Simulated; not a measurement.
The americium ion Am18+, configuration [Xe] 4f14 5d9.

All-electron calculation, scalar-relativistic Kohn-Sham, BLYP, spin-polarised, spherical densities, finite nucleus; open shells are filled with parallel spins first (spin-orbit coupling, left out, can overturn this in heavy ions); Fermi nuclear charge, rms radius 5.9048 fm. Program: a radial shooting solver on a logarithmic mesh with Libxc functionals.

Energy parts (hartree):
| part | energy |
|---|---|
| total | -30269.0264 |
| kinetic | 36059.0263 |
| electron-nucleus | -76001.2883 |
| Hartree | 10160.8872 |
| exchange-correlation | -487.6516 |

Orbitals (lengths in bohr, moments of r in powers of bohr; <r^-3> diverges for s and p1/2; r(max) is where P^2 peaks):
orbital  occ.  eigenvalue (hartree)  <r^-3>    r(max)
1s up       1             -4622.157       -  0.007663
1s down     1             -4622.157       -  0.007663
2s up       1             -885.9203       -   0.04596
2s down     1             -885.9107       -   0.04596
2p up       3             -730.4517   54520   0.03962
2p down     3             -730.4434   54520   0.03962
3s up       1             -235.9288       -    0.1303
3s down     1             -235.9245       -    0.1303
3p up       3             -193.0784   13400    0.1338
3p down     3             -193.0738   13400    0.1338
3d up       5             -157.6029    1445    0.1096
3d down     5             -157.5955    1445    0.1096
4s up       1             -70.90461       -    0.2894
4s down     1             -70.89567       -    0.2894
4p up       3             -56.88821    3599    0.3107
4p down     3             -56.87999    3599    0.3107
4d up       5             -43.38989   356.9    0.3132
4d down     5             -43.38022   356.9    0.3132
4f up       7             -29.34442   81.30    0.2698
4f down     7             -29.33414   81.32    0.2698
5s up       1             -25.66852       -    0.5922
5s down     1             -25.62881       -    0.5919
5p up       3             -21.09824   948.8    0.6553
5p down     3             -21.05305   950.3    0.6550
5d up       5             -16.35342   84.75    0.7235
5d down     4             -16.30675   84.79    0.7233

The highest occupied level is 5d down at -443.73 eV. The density falls to 0.001 e/bohr^3 at r = 1.83 bohr. The electron density at the nucleus is 8.754e+06 e/bohr^3 (large components only). For comparison, the ionisation energy in NIST's Atomic Spectra Database is 451 eV (theoretical). In exact Kohn-Sham theory the highest level is minus the ionisation energy; the functional's error, spin-orbit coupling or QED terms that a run lacks, the filling of open shells and the uncertainty of a tabulated value can all part the two. Spin moment in Bohr magnetons: 1.

Time and hardware: the run behind this took 0.36 s on one thread (processor not recorded).
